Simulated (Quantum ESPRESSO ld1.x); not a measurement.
Fm11+, configuration [Hg] 5f6 6p2 7s1 (not the ground configuration). All-electron calculation, scalar-relativistic Kohn-Sham, LDA (Slater exchange, VWN5 correlation), spin-polarised, spherical densities, point nucleus; open shells are filled with parallel spins first. Program: ld1.x of Quantum ESPRESSO 7.5.

Normalised radial functions P(r) = r R(r), r in bohr:

r,5d up,5f down,6p down
0.001924,0.0002,0.0000,0.0111
0.002587,0.0005,0.0000,0.0176
0.003478,0.0011,0.0000,0.0274
0.004714,0.0025,0.0000,0.0429
0.006338,0.0054,0.0001,0.0650
0.008521,0.0114,0.0002,0.0960
0.01146,0.0237,0.0005,0.1360
0.01553,0.0488,0.0013,0.1827
0.02088,0.0948,0.0037,0.2214
0.02807,0.1737,0.0099,0.2294
0.03773,0.2938,0.0251,0.1732
0.05114,0.4469,0.0614,0.0246
0.06876,0.5627,0.1342,-0.1778
0.09244,0.5220,0.2624,-0.3130
0.1243,0.2002,0.4431,-0.2120
0.1684,-0.3721,0.6173,0.1531
0.2265,-0.7849,0.6314,0.4330
0.3045,-0.5624,0.3424,0.2139
0.4126,0.3489,-0.2618,-0.4013
0.5548,1.2087,-0.8847,-0.6027
0.7459,1.3416,-1.1813,0.0246
1.003,0.8433,-1.0237,0.8636
1.359,0.2996,-0.5951,1.0528
1.827,0.0577,-0.2247,0.6027
2.457,0.0049,-0.0478,0.1700
3.303,0.0001,-0.0046,0.0204
4.476,0.0000,-0.0001,0.0007
6.018,0.0000,0.0000,0.0000

5d up: eigenvalue -334.08 eV, 2 radial nodes at r = 0.139, 0.373 bohr, <r> = 0.723 bohr, 90 % of the charge inside 1.04 bohr. 5f down (empty): eigenvalue -187.08 eV, 1 radial node at r = 0.366 bohr, <r> = 0.885 bohr, 90 % of the charge inside 1.32 bohr. 6p down (empty): eigenvalue -184.04 eV, 4 radial nodes at r = 0.0531, 0.150, 0.340, 0.740 bohr, <r> = 1.30 bohr, 90 % of the charge inside 1.81 bohr.

Cost: the run behind this took 0.96 s on one thread (processor not recorded).
